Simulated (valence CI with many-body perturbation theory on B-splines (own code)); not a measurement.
# Mc LXXXIII: E2, M1 decay

Method: valence CI with perturbative core correlation (CI+MBPT): five valence electrons over a frozen Dirac-Fock core [Ar] 3d10, a basis of 11 s, 11 p, 10 d, 8 f, 5 g, 2 h functions for each j, with the one-electron correlation potential Σ1 (screened to all orders), the two-electron term Σ2, the three-electron term Σ3, Breit, model QED; selected single and double excitations, second order for the rest, scaled by the run's own slope (own B-spline code, finite nucleus).

No measured spectrum was set against this ion. As an estimate, large intervals hold to a few tenths of a per cent, small ones and those within an open d or f shell to about a per cent. Among the levels kept, up to 2300 cm⁻¹ of a level comes from second order outside the variational space, and about a tenth of that is noise between levels of different J, which matters for small intervals. The start configuration was taken from a lighter ion of the sequence.

Lines 1 to 40 of 40 in falling wavelength, among levels below 192.59 Ry, chosen from the decays that carry over 1 % of a level's rate. Wavelengths and rates use the calculated energies. Electric multipoles are in the length gauge, E1 and E2 with the static RPA response of the core. Weak lines are less certain than strong ones. Lines between different terms over intervals too small for the method are left out, as are lines whose strength nearly cancels. The highest levels of a list are the least certain.

Levels are named by their leading jj configuration (3d3/2^4 stands for four electrons in 3d with j = 3/2), which in mixed levels can hold well under half, so a name can repeat and another be missing. Letters in brackets count levels of one name in rising energy.

| λ vac (nm) | Upper | Lower | Type | A (s⁻¹) | Branch % |
| --- | --- | --- | --- | --- | --- |
| 6.396 | (4s^2 4p1/2 4p3/2 4d5/2) J=9/2 | (4s^2 4p1/2 4p3/2 4d3/2) J=7/2 | M1 | 4.13e+07 | 1.1 |
| 1.141 | (4s^2 4p1/2 4p3/2 4d5/2) J=7/2 [a] | (4s^2 4p1/2^2 4d5/2) J=5/2 | M1 | 6.00e+09 | 53.2 |
| 1.141 | (4s^2 4p1/2 4p3/2 4d5/2) J=7/2 [a] | (4s^2 4p1/2^2 4d5/2) J=5/2 | E2 | 2.90e+08 | 2.6 |
| 1.130 | (4s^2 4p1/2 4p3/2 4d5/2) J=9/2 | (4s^2 4p1/2^2 4d5/2) J=5/2 | E2 | 2.08e+09 | 56.1 |
| 1.126 | (4s^2 4p1/2 4p3/2 4d3/2) J=5/2 [a] | (4s^2 4p1/2^2 4d3/2) J=3/2 | M1 | 3.22e+09 | 5.0 |
| 1.126 | (4s^2 4p1/2 4p3/2 4d3/2) J=5/2 [a] | (4s^2 4p1/2^2 4d3/2) J=3/2 | E2 | 1.13e+09 | 1.8 |
| 1.123 | (4s^2 4p1/2 4p3/2 4d3/2) J=1/2 [a] | (4s^2 4p1/2^2 4d3/2) J=3/2 | M1 | 6.57e+09 | 10.2 |
| 1.123 | (4s^2 4p1/2 4p3/2^2) J=3/2 | (4s^2 4p1/2^2 4p3/2) J=3/2 | M1 | 1.03e+10 | 90.2 |
| 1.123 | (4s^2 4p1/2 4p3/2^2) J=3/2 | (4s^2 4p1/2^2 4p3/2) J=3/2 | E2 | 1.12e+09 | 9.8 |
| 1.120 | (4s^2 4p3/2^3) J=3/2 | (4s^2 4p1/2 4p3/2^2) J=1/2 | M1 | 2.58e+09 | 2.3 |
| 1.120 | (4s^2 4p3/2^3) J=3/2 | (4s^2 4p1/2 4p3/2^2) J=1/2 | E2 | 1.51e+09 | 1.4 |
| 1.116 | (4s^2 4p1/2 4p3/2 4d3/2) J=7/2 | (4s^2 4p1/2^2 4d3/2) J=3/2 | E2 | 2.34e+09 | 10.3 |
| 1.114 | (4s^2 4p1/2 4p3/2^2) J=5/2 | (4s^2 4p1/2^2 4p3/2) J=3/2 | E2 | 4.12e+09 | 17.5 |
| 1.114 | (4s^2 4p1/2 4p3/2^2) J=5/2 | (4s^2 4p1/2^2 4p3/2) J=3/2 | M1 | 1.73e+09 | 7.4 |
| 1.107 | (4s^2 4p3/2^3) J=3/2 | (4s^2 4p1/2 4p3/2^2) J=5/2 | E2 | 6.42e+09 | 5.7 |
| 1.107 | (4s^2 4p3/2^3) J=3/2 | (4s^2 4p1/2 4p3/2^2) J=5/2 | M1 | 2.67e+09 | 2.4 |
| 1.101 | (4s^2 4p1/2 4p3/2^2) J=1/2 | (4s^2 4p1/2^2 4p3/2) J=3/2 | M1 | 5.39e+09 | 64.2 |
| 1.101 | (4s^2 4p1/2 4p3/2^2) J=1/2 | (4s^2 4p1/2^2 4p3/2) J=3/2 | E2 | 2.97e+09 | 35.4 |
| 1.098 | (4s^2 4p3/2^3) J=3/2 | (4s^2 4p1/2 4p3/2^2) J=3/2 | M1 | 1.07e+10 | 9.6 |
| 1.098 | (4s^2 4p3/2^3) J=3/2 | (4s^2 4p1/2 4p3/2^2) J=3/2 | E2 | 1.28e+09 | 1.1 |
| 0.7596 | (4s 4p1/2^2 4d3/2 4f5/2) J=9/2 | (4s^2 4p1/2^2 4f5/2) J=5/2 | E2 | 1.53e+10 | 5.8 |
| 0.7594 | (4s 4p1/2^2 4p3/2 4d3/2) J=5/2 [a] | (4s^2 4p1/2^2 4p3/2) J=3/2 | E2 | 8.58e+09 | 2.7 |
| 0.7593 | (4s 4p1/2^2 4d3/2 4d5/2) J=9/2 | (4s^2 4p1/2^2 4d5/2) J=5/2 | E2 | 1.09e+10 | 2.3 |
| 0.7581 | (4s 4p1/2^2 4d3/2^2) J=3/2 | (4s^2 4p1/2^2 4d3/2) J=3/2 | E2 | 7.99e+09 | 2.7 |
| 0.7545 | (4s 4p1/2^2 4p3/2 4d3/2) J=7/2 | (4s^2 4p1/2^2 4p3/2) J=3/2 | E2 | 1.57e+10 | 5.5 |
| 0.7540 | (4s 4p1/2^2 4d3/2 4f7/2) J=7/2 [b] | (4s^2 4p1/2^2 4f7/2) J=7/2 | E2 | 1.69e+10 | 1.7 |
| 0.7536 | (4s 4p1/2^2 4d3/2 4f7/2) J=11/2 | (4s^2 4p1/2^2 4f7/2) J=7/2 | E2 | 1.52e+10 | 1.8 |
| 0.7533 | (4s 4p1/2^2 4d3/2^2) J=5/2 | (4s^2 4p1/2^2 4d3/2) J=3/2 | E2 | 3.01e+10 | 8.4 |
| 0.7508 | (4s 4p1/2^2 4d3/2 4f7/2) J=5/2 [b] | (4s^2 4p1/2^2 4f7/2) J=7/2 | E2 | 1.75e+10 | 1.6 |
| 0.7484 | (4s 4p1/2^2 4d3/2 4f7/2) J=3/2 | (4s^2 4p1/2^2 4f7/2) J=7/2 | E2 | 1.71e+10 | 1.5 |
| 0.7470 | (4s 4p1/2^2 4d3/2^2) J=1/2 | (4s^2 4p1/2^2 4d3/2) J=3/2 | E2 | 2.19e+10 | 6.2 |
| 0.6653 | (4s 4p1/2^2 4d5/2^2) J=7/2 | (4s^2 4p1/2^2 4d5/2) J=5/2 | E2 | 7.26e+10 | 1.1 |
| 0.6652 | (4s 4p1/2^2 4d5/2^2) J=3/2 | (4s^2 4p1/2^2 4d5/2) J=5/2 | E2 | 6.25e+10 | 1.2 |
| 0.6633 | (4s 4p1/2^2 4d3/2 4d5/2) J=1/2 | (4s^2 4p1/2^2 4d3/2) J=3/2 | E2 | 4.88e+10 | 1.7 |
| 0.6623 | (4s 4p1/2^2 4p3/2 4d5/2) J=1/2 | (4s^2 4p1/2^2 4p3/2) J=3/2 | E2 | 4.49e+10 | 1.4 |
| 0.6312 | (4s^2 4p1/2 4d5/2 4f5/2) J=7/2 [b] | (4s^2 4p1/2^2 4d5/2) J=5/2 | E2 | 5.51e+10 | 1.1 |
| 0.6282 | (4s^2 4p1/2 4d5/2 4f5/2) J=3/2 [b] | (4s^2 4p1/2^2 4d5/2) J=5/2 | E2 | 5.04e+10 | 1.1 |
| 0.6274 | (4s^2 4p1/2 4p3/2 4f5/2) J=1/2 | (4s^2 4p1/2^2 4p3/2) J=3/2 | E2 | 5.23e+10 | 2.7 |
| 0.6268 | (4s^2 4p1/2 4d5/2 4f5/2) J=1/2 [b] | (4s^2 4p1/2^2 4d5/2) J=5/2 | E2 | 5.32e+10 | 1.1 |
| 0.6261 | (4s^2 4p1/2 4d3/2 4f5/2) J=1/2 | (4s^2 4p1/2^2 4d3/2) J=3/2 | E2 | 5.19e+10 | 2.3 |

Time and hardware: the calculation behind this took 4.6 min of wall time on one thread of Arm Neoverse V1. The host was shared with other jobs.
